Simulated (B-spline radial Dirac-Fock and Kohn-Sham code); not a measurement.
The computed values come from an atomic code on a B-spline grid: relativistic Hartree-Fock (Dirac-Fock) wave functions, averaged over the configuration.

**Question.** This computed X-ray form factor belongs to an atom or ion in its tabulated ground configuration. Which?

```csv
sin θ/λ (Å⁻¹),f₀
0.09,12.924
0.11,12.887
0.21,12.600
0.39,11.728
0.87,8.694
1.61,5.599
2.41,3.443
3.63,1.748
4.45,1.353
```

**Answer.** Ge¹⁹⁺, with 13 electrons in [Ne] 3s2 3p1. f₀ tends to the number of electrons as s goes to zero, which the first rows give only roughly, and the rate of fall reflects the nuclear charge, 32.

**Question.** This computed X-ray form factor belongs to an atom or ion in its tabulated ground configuration. Which?

```csv
sin θ/λ (Å⁻¹),f₀
0.1,19.971
0.25,19.820
0.31,19.723
0.39,19.565
0.5,19.293
1.02,17.292
1.63,14.115
4.19,5.948
5.31,4.877
```

**Answer.** Ir⁵⁷⁺, with 20 electrons in [Ar] 3d2. f₀ tends to the number of electrons as s goes to zero, which the first rows give only roughly, and the rate of fall reflects the nuclear charge, 77.

**Question.** This computed X-ray form factor belongs to an atom or ion in its tabulated ground configuration. Which?

| sin θ/λ (Å⁻¹) | f₀ |
| --- | --- |
| 0.15 | 79.181 |
| 0.45 | 57.729 |
| 1 | 34.923 |
| 1.2 | 29.863 |
| 1.8 | 19.523 |
| 2.5 | 14.178 |
| 3.5 | 10.316 |
| 4 | 8.635 |
| 6 | 5.055 |

**Answer.** Pa⁶⁺, with 85 electrons in [Xe] 4f14 5d10 6s2 6p5. f₀ tends to the number of electrons as s goes to zero, which the first rows give only roughly, and the rate of fall reflects the nuclear charge, 91.

**Question.** This computed X-ray form factor belongs to an atom or ion in its tabulated ground configuration. Which?

```tsv
sin θ/λ (Å⁻¹)	f₀
0.05	4.998
0.2	4.962
0.4	4.852
0.6	4.677
0.9	4.318
1.6	3.292
2.5	2.215
3	1.848
6	1.086
```

**Answer.** Ge²⁷⁺, with 5 electrons in [He] 2s2 2p1. f₀ tends to the number of electrons as s goes to zero, which the first rows give only roughly, and the rate of fall reflects the nuclear charge, 32.
